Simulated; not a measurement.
Values are calculated unless marked as measured or tabulated.
Effect of the nuclear size on neutral fermium, [Rn] 5f12 7s2. Code: a radial shooting solver on a logarithmic mesh with Libxc functionals. Model: Dirac Kohn-Sham, PBE, spin-unpolarised, spherical densities, finite nucleus; open shells fill j = l - 1/2 first; Fermi nuclear charge, rms radius 5.89 fm. The rms radius is varied about that value; shifts are against it.

\begin{tabular}{lrrrrrrrrr}
rms radius (fm) & total energy shift (eV) & density at nucleus (e/bohr^3) & 1s1/2 shift (meV) & 2s1/2 shift (meV) & 6s1/2 shift (meV) & 6p1/2 shift (meV) & 7s1/2 shift (meV) & 5f7/2 shift (meV) & 7p1/2 (empty) shift (meV) \\ \hline
5.1496 & -188 & 1.335e+07 & -70700 & -13000 & -44.0 & -0.285 & -1.75 & 6.25 & 1.27 \\
5.5674 & -82.2 & 1.265e+07 & -30900 & -5700 & -19.2 & -0.128 & -0.767 & 2.73 & 0.556 \\
5.8852 & 0 & 1.218e+07 & 0.000 & 0.000 & 0.000 & 0.000 & 0.000 & 0.000 & 0.000 \\
6.4149 & 140 & 1.147e+07 & 52700 & 9710 & 32.7 & 0.230 & 1.31 & -4.65 & -0.947 \\
6.6091 & 192 & 1.123e+07 & 72400 & 13300 & 45.0 & 0.320 & 1.79 & -6.39 & -1.30 \\
\end{tabular}

Slopes of the eigenvalues against <r^2> in GHz/fm^2, as finite differences over the two radii next to the reference (eigenvalue slopes, not the field-shift constants of lines): 1s1/2 1990000, 2s1/2 367000, 6s1/2 1240, 6p1/2 8.53, 7s1/2 49.3, 5f7/2 -176, 7p1/2 (empty) -35.8.

Timing: 5 timed runs behind this took 0.33 to 0.36 s of wall time each (median 0.34 s), on one thread (processor not recorded).
